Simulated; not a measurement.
Pu I, 94 electrons, occupied as [Rn] 5f5 6d1 7s1 7p1 (not the ground configuration).

All-electron calculation, Dirac Kohn-Sham, PBE, spin-unpolarised, spherical densities, point nucleus; open shells fill j = l - 1/2 first. Program: a radial shooting solver on a logarithmic mesh with Libxc functionals.

Energy parts (eV):
part                       energy
total                  -807959.94
kinetic                1004128.57
electron-nucleus      -2098621.16
Hartree                 300091.15
exchange-correlation    -13558.49

Orbitals (lengths in bohr, moments of r in powers of bohr; <r^-3> diverges for s and p1/2):
orbital  occ.  eigenvalue (eV)  <r^-3>  small-component weight
1s1/2       2        -122107.2       -                1.34e-01
2s1/2       2        -22992.53       -                3.18e-02
2p1/2       2        -22178.25       -                3.19e-02
2p3/2       4        -17913.21   38220                2.67e-02
3s1/2       2        -5845.950       -                1.09e-02
3p1/2       2        -5477.388       -                1.09e-02
3p3/2       4        -4488.990    9568                9.36e-03
3d3/2       4        -3913.518    1706                9.26e-03
3d5/2       6        -3715.596    1296                8.88e-03
4s1/2       2        -1510.364       -                4.00e-03
4p1/2       2        -1343.541       -                3.90e-03
4p3/2       4        -1083.041    2554                3.31e-03
4d3/2       4        -819.8911   429.4                3.10e-03
4d5/2       6        -772.3559   317.3                2.96e-03
4f5/2       6        -426.1959   79.37                2.62e-03
4f7/2       8        -413.5770   74.07                2.56e-03
5s1/2       2        -340.4444       -                1.31e-03
5p1/2       2        -274.7288       -                1.22e-03
5p3/2       4        -211.4679   617.8                1.01e-03
5d3/2       4        -115.6569   86.71                8.11e-04
5d5/2       6        -106.2351   63.10                7.65e-04
6s1/2       2         -52.3893       -                3.21e-04
6p1/2       2         -33.2304       -                2.55e-04
6p3/2       4         -22.9524   95.10                1.91e-04
5f5/2       5          -6.2201   7.276                3.55e-04
5f7/2       0          -5.1297   6.559                3.37e-04
7s1/2       1          -4.9375       -                3.92e-05
6d3/2       1          -3.2070   5.467                6.93e-05
6d5/2       0          -2.6457   3.604                5.96e-05
7p1/2       1          -2.0698       -                2.08e-05
7p3/2       0          -1.4120   5.979                1.48e-05

The highest occupied level is 7p1/2 at -2.070 eV. The configuration is held as typed, so some empty levels lie below it. The density falls to 0.001 e/bohr^3 at r = 5.43 bohr.

The calculation behind this needed 0.33 s of wall time on one thread (processor not recorded).
